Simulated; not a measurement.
`C[SiH2][O][GeH2][CH3]` → `[CH3][GeH2][O]`• + `C[SiH2]`•  (homolysis of the O–Si bond)

Gas-phase electronic energies from the program, PBE0-D4/def2-TZVP geometries. CCSD(T)/CBS adds triple-zeta CCSD(T) − MP2 to the extrapolated MP2 energy (def2 sets, frozen cores). Functionals use def2-TZVPP. B3LYP here is the variant with VWN-RPA as its local correlation; programs differ in this. Open shells (•) are unrestricted, without spin–orbit coupling. For Ge outer-core shells are correlated without core-valence functions, which leaves a few kJ/mol of doubt a bond. Scalar relativity is left out up to krypton. Each species was taken in one conformer, which may not be the lowest.

`C[SiH2][O][GeH2][CH3]`:

Z-matrix (Å, degrees):
```
C
Si 1 1.866
H 1 1.094 2 111.2
H 1 1.093 2 111.1 3 120.7
H 1 1.094 2 110.4 3 -119.4
O 2 1.635 1 111.8 3 -62.8
H 2 1.493 1 108.7 3 59.1
H 2 1.487 1 110.0 3 178.0
Ge 6 1.780 2 133.3 1 64.1
C 9 1.942 6 107.6 2 -98.2
H 9 1.544 6 107.9 2 22.8
H 9 1.537 6 105.8 2 141.4
H 10 1.091 9 110.1 6 62.7
H 10 1.092 9 110.5 6 -177.1
H 10 1.091 9 109.7 6 -57.1
```

`[CH3][GeH2][O]`•:

```xyz
8

C     0.290    0.937    0.335
Ge   -0.179   -0.821   -0.363
O    -1.594   -1.292    0.639
H     0.542    0.862    1.392
H    -0.549    1.621    0.210
H     1.151    1.320   -0.214
H     0.946   -1.854   -0.158
H    -0.607   -0.772   -1.842
```

`C[SiH2]`•:

Cartesian coordinates in Å:
```
C -0.149 0.559 0.579
Si 0.610 -0.650 -0.638
H -1.240 0.558 0.491
H 0.110 0.290 1.605
H 0.207 1.573 0.391
H 0.300 -0.282 -2.048
H 0.163 -2.048 -0.380
```

```csv
level,ΔE (eV)
B3LYP,5.29
HF/def2-TZVPP,4.33
```

What does CCSD(T)/CBS give? (Estimate.)

The calculation gave: +5.83 eV. The listed levels differ from it by -0.54, -1.50 eV.

Largest T1 diagnostic among the species: 0.014.

From PBE to PBE0 (25 % exact exchange), in def2-TZVPP and without D4, ΔE moves by +0.08 eV. The D4 term adds +0.18 eV with B3LYP and +0.10 eV with PBE0; it sums over pairs of atoms, weighted by their polarisabilities, and B3LYP, whose exchange is more repulsive, gets the larger term. In def2-TZVPP, CCSD(T) changes the Hartree–Fock value by +1.34 eV (the triples alone add +0.10 eV) and MP2 changes it by +1.75 eV; breaking electron pairs costs correlation energy, which Hartree–Fock lacks.

CCSD(T)/CBS has its own doubt, a few kJ/mol and more with outer-core shells, so smaller differences from it don't rank the levels.

Wall-clock times of runs on species here (7 to 15 atoms): PBE0-D4/def2-TZVPP single point (3 runs), 3.4 to 15 s each on 2 threads, plus one NVIDIA H100 GPU for one of the runs; CCSD(T)/def2-TZVPP single point (3 runs), 6.5 to 40 s each on 2 threads, plus one NVIDIA H100 GPU for 2 of the runs; PBE0-D4/def2-TZVP relaxation (3 runs), 18 to 86 s each on 2 threads, plus one NVIDIA H100 GPU for one of the runs; PBE0-D4/def2-TZVP vibrational analysis (2 runs), 69 s to 2 min each on 2 threads. The processor was AMD EPYC 7R13 (where recorded). Some hosts and some GPUs were shared, and the program was a development build.
